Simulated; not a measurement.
Reactions of C$_{2}$H$_{7}$BBrN, SMILES `CCB(N)Br`.

Calculated with an electronic-structure code (gas phase, PBE0-D4/def2-TZVP geometries, no zero-point term in ΔE). CCSD(T)/CBS is the MP2 limit (def2-TZVPP, def2-QZVPP) plus CCSD(T) − MP2 in def2-TZVPP, frozen cores. This one scheme is used for every species. Triplets are unrestricted, without spin–orbit coupling. For Br outer-core shells are correlated without core-valence functions, which leaves a few kJ/mol of doubt a bond. Scalar relativity is left out up to krypton. Each species was taken in one conformer, which may not be the lowest.

Problem. Order these by ΔE at CCSD(T)/CBS, lowest first. (Estimate.)
A. `CCB(N)Br` + H₂S → `CCB(N)S` + HBr
B. `CCB(N)Br` + H₂O → `CCB(O)Br` + NH₃
C. `CCB(N)Br` + HCl → `CCB(Cl)Br` + NH₃
D. `CCB(N)Br` + HBr → `NB(Br)Br` + ethane
E. `CCB(N)Br` + H₂ → `CB(N)Br` + CH₄
F. `CCB(N)Br` → `[CH2]` (triplet) + `CB(N)Br`
G. `CCB(N)Br` + H–F → `CCB(F)Br` + NH₃

Solution. E (-0.79 eV), D (-0.70 eV), G (-0.09 eV), B (0.00 eV), A (+0.23 eV), C (+0.42 eV), F (+4.42 eV).

Largest T1 diagnostic: 0.011, for `[CH2]` (triplet).

Wall times of runs on species here (2 to 13 atoms): PBE0-D4/def2-TZVPP single point (17 runs), 0.05 to 4.1 s each on 2 to 4 threads; MP2/def2-QZVPP single point (7 runs), 12 to 33 s each on 4 threads. They ran on various AMD EPYC, Arm Neoverse and Intel Xeon processors (where recorded). Some hosts were shared with other jobs. The program was a development build.
